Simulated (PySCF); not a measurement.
IRb (SMILES [Rb][I]), singlet, at a GFN2-xTB geometry (such geometries of metal compounds can be far from the true shape) (all electrons, no relativity).

PySCF was given this input:
```python
from pyscf import gto, scf, dft

mol = gto.Mole()
mol.atom = '''
    Rb   -0.000000   -0.000000   -1.915349
    I     0.000000    0.000000    1.337130
'''
mol.basis = '3-21g'
mol.charge = 0
mol.spin = 0
mol.verbose = 4
mol.build()

mf = dft.RKS(mol)
mf.xc = 'tpssh'
mf.kernel()
mf.analyze()
```

**Question.** Estimate the HOMO-LUMO gap that TPSSH/3-21G run with PySCF returns for this input.

**Answer.** 2.45 eV

**Question.** Estimate the total energy that TPSSH/3-21G returns for this input.

**Answer.** -9816.0852 Eh

**Question.** Predict the HOMO energy from TPSSH/3-21G.

**Answer.** -4.38 eV

**Question.** Give the number of basis functions at the level TPSSH/3-21G.

**Answer.** 57

**Question.** Give the nuclear repulsion energy at the level TPSSH/3-21G.

**Answer.** 319.0540 Eh
